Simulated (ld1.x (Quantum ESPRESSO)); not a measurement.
# PBE RRKJ dataset for thorium, scalar-relativistic all-electron reference.

ld1.x (Quantum ESPRESSO) 7.5 input, shortened:

```
&input
   title='Th', zed=90., rel=1, dft='PBE', iswitch=3,
   config='[Rn] 5f0 6d2 7s1.75 7p0'
 /
 &inputp
   pseudotype=2, tm=.false., rho0=0.001, lloc=0,
   nlcc=.true., rcore=1.15
 /
4
6P  2  1   6.00   0.00  3.15  3.15  0.0
6D  3  2   2.00   0.00  3.50  3.50  0.0
5F  4  3   0.00   0.00  1.85  1.85  0.0
6S  1  0   2.00   0.00  1.60  1.60  0.0
 &test
   configts(1)='5f0 6s2 6p6 6d2 7s1.75 7p0'
 /
```

Occupied shells without a wave of their own: 7s. They enter only through the test configuration that unscreens the potential, and ld1.x also counts them in the model core charge.

All-electron outer shells of the reference configuration (PBE, scalar-relativistic, ld1.x):

```
shell  level (eV)  outermost node (bohr)  outermost maximum (bohr)
   5p     -191.98                   0.42                      0.73
   5d      -92.31                   0.44                      0.83
   6s      -47.29                   0.81                      1.42
   6p      -24.74                   0.93                      1.67
   7s       -5.62                   1.82                      3.49
   5f       -5.21                   0.46                      1.15
   6d       -4.40                   1.12                      2.43
   7p       -2.24                   2.26                      4.77
```

Is a potential produced?

No. ld1.x (Quantum ESPRESSO) 7.5 stopped with "run_pseudo: Errors in PS-KS equation": the pseudo-atom solver did not find the valence states with the expected number of nodes, which is the usual sign of a ghost state. Before that it printed "Warning: n=2, l=0 expected 1 nodes, found 0".

The run behind this lasted 0.46 s of wall time on one thread (processor not recorded).
